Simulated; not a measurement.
Problem. Pa+, configuration [Rn] 5f2 7s2. All-electron calculation, scalar-relativistic Kohn-Sham, PBE, spin-polarised, spherical densities, finite nucleus; open shells are filled with parallel spins first (spin-orbit coupling, left out, can overturn this in heavy ions); Fermi nuclear charge, rms radius 5.6995 fm. Program: a radial shooting solver on a logarithmic mesh with Libxc functionals. Some entries of the table are withheld. Estimate them.

orbital,occ.,eigenvalue (hartree),<r> (bohr),<1/r> (bohr^-1)
1s down,1,-4148.840,0.01388,120.2
1s up,1,-4148.840,0.01388,120.2
2s up,1,-772.7951,0.05827,28.33
2s down,1,-772.7951,0.05827,28.33
2p up,3,-644.9060,0.05412,23.82
2p down,3,-644.9059,0.05412,23.82
3s up,1,-194.5723,0.1503,10.46
3s down,1,-194.5666,0.1503,10.46
3p up,3,-158.9459,0.1543,9.182
3p down,3,-158.9400,0.1543,9.182
3d up,5,-127.4016,0.1403,8.530
3d down,5,-127.3972,0.1403,8.530
4s up,1,-49.40046,0.3260,4.558
4s down,1,-49.39671,0.3260,4.558
4p up,3,-37.74974,0.3506,4.023
4p down,3,-37.74664,0.3506,4.023
4d up,5,-25.80952,0.3642,3.633
4d down,5,-25.80620,0.3642,3.633
4f up,7,-13.08901,0.3622,3.287
4f down,7,-13.08363,0.3622,3.287
5s up,1,-11.08497,0.6826,2.042
5s down,1,-11.06577,0.6820,2.045
5p up,3,-7.51417,0.7685,1.764
5p down,3,-7.48762,0.7676,1.767
5d up,5,-3.70401,0.9076,1.455
5d down,5,-3.66864,0.9060,1.458
6s up,1,-1.96218,1.506,0.8729
6s down,1,-1.92019,1.510,0.8701
6p up,3,-1.10172,1.844,0.6994
6p down,3,-1.06786,1.856,0.6941
5f up,2,(1),1.539,0.8725
7s up,1,(2),3.740,0.3355
7s down,1,(3),3.787,0.3308
5f down,0,(4),1.570,0.8627
6d up,0,-0.32467,2.905,0.4385
6d down,0,-0.30867,2.974,0.4277
7p up,0,-0.21135,4.910,0.2529
7p down,0,-0.20728,4.975,0.2495

Solution. 
(1) 5f up eigenvalue (hartree): -0.36676
(2) 7s up eigenvalue (hartree): -0.36130
(3) 7s down eigenvalue (hartree): -0.35310
(4) 5f down eigenvalue (hartree): -0.32830

Time and hardware: the calculation behind this took 0.44 s of wall time on one thread (processor not recorded).
